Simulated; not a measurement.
Reactions of `OBC[SiH3]`.

Isolated molecules relaxed with PBE0-D4/def2-TZVP; ΔE leaves out vibrations. CCSD(T)/CBS is the MP2 limit (def2-TZVPP, def2-QZVPP) plus CCSD(T) − MP2 in def2-TZVPP, frozen cores. This one scheme is used for every species, atoms too. DFT in def2-TZVPP. B3LYP here is the variant with VWN-RPA as its local correlation; programs differ in this. No spin–orbit coupling; open shells (•) take unrestricted orbitals. Spin–orbit coupling would lower the free atoms: a little for B, C, O, Si. Each species was taken in one conformer, which may not be the lowest.

```tsv
reaction	CCSD(T)/CBS(def2) (kJ/mol)
`OBC[SiH3]` → `CBO` + `[SiH2]`	243
`OBC[SiH3]` + `O[SiH](F)[SiH3]` → `O[SiH](F)[SiH2][SiH3]` + `CBO`	?
`OBC[SiH3]` + `CS[Si]O` → `CS[Si]O[SiH3]` + `CBO`	?
`OBC[SiH3]` + `C=C=C=O` → `O=C=C=C[SiH3]` + `CBO`	7
`OBC[SiH3]` + H₂ → `BO` + `C[SiH3]`	-1
`OBC[SiH3]` + BH₃ → `BBC[SiH3]` + H₂O	142
`OBC[SiH3]` → `BO[SiH2]C`	-72
`OBC[SiH3]` + `C[SiH2][SiH](F)F` → `C[SiH2][SiH](F)[SiH3]` + `OBCF`	?
`OBC[SiH3]` → B• + C• + 7 H• + O• + Si•	3993
`OBC[SiH3]` + `OCF` → `OBOCF` + `C[SiH3]`	-113
```

Q: Fill in the missing values. (An estimate is asked.)

A: Computed: `OBC[SiH3]` + `O[SiH](F)[SiH3]` → `O[SiH](F)[SiH2][SiH3]` + `CBO`: -1.0 kJ/mol; `OBC[SiH3]` + `CS[Si]O` → `CS[Si]O[SiH3]` + `CBO`: -84.8 kJ/mol; `OBC[SiH3]` + `C[SiH2][SiH](F)F` → `C[SiH2][SiH](F)[SiH3]` + `OBCF`: +266.5 kJ/mol.

Largest T1 diagnostic: 0.018, for `C=C=C=O`.

Wall times of runs on species here (2 to 14 atoms): PBE0-D4/def2-TZVPP single point (21 runs), 0.05 to 4.4 s each on 2 to 4 threads, plus one NVIDIA H100 GPU for one of the runs; PBE0-D4/def2-TZVP vibrational analysis (19 runs), 0.15 s to 5 min each on 2 to 4 threads. They ran on various AMD EPYC, Arm Neoverse and Intel Xeon processors (where recorded). Some hosts and some GPUs were shared, so the times are rough. The program was a development build.
